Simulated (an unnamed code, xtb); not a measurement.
PBE against PBE0 for [Br3Ge]+, multiplicity 1. Each level is taken at its own relaxed geometries (xtb for GFN2-xTB; the unnamed code for the rest; where no basis is named, def2-TZVP; DFT functionals carry a dispersion term only where D3 is named).

The structure compared is the lowest at PBE0 among those that both levels reach and that pass the checks made (modes over 15 cm⁻¹, clear bonding, no singlet with degenerate open orbitals and, where defined, T1 under 0.022 for singlets or 0.03 for open shells and <S²> within 0.1 of the pure value). Its geometry at PBE0:

```xyz
4

Br     2.0804    -0.7237     0.0334
Ge     0.0001    -0.0001     0.0000
Br    -1.6668    -1.4398    -0.0272
Br    -0.4135     2.1635    -0.0061
```
Charge +1, spin multiplicity 1.

| quantity | GFN2-xTB | PBE | PBE0 | PBE − PBE0 |
|---|---|---|---|---|
| lost Ge–Br; formed Br–Br (bonds: 1 Br–Br, 2 Br–Ge) (Cs) above Br3Ge (D3h) (kcal/mol) | - | 32.4 | 38.0 | -5.6 |
| mean Br–Ge bond (Å) | 2.287 | 2.227 | 2.203 | +0.025 |
| highest mode (cm⁻¹) | 311 | 382 | 404 | -22 |
| harmonic zero-point energy (kcal/mol) | 1.46 | 1.85 | 1.96 | -0.11 |

A dash: that level gave no like point that passes the checks.

Energy differences are electronic, without zero-point terms. The ab initio and DFT runs are restricted. Only some starts were tried; other isomers or loose complexes may lie lower. Modes are matched by rank, not by symmetry. 

PBE0 is itself an approximate functional, so these are differences between two approximations. Differences are taken before rounding.
Bonds are judged by distance (1.2 times the sum of covalent radii, 1.32 for bridging hydrogen, 1.5 where pieces are held stiffly; atoms across a flat four-ring of two O, N, S or halogen bridges, and doubly bridged s-block atoms, are not joined).
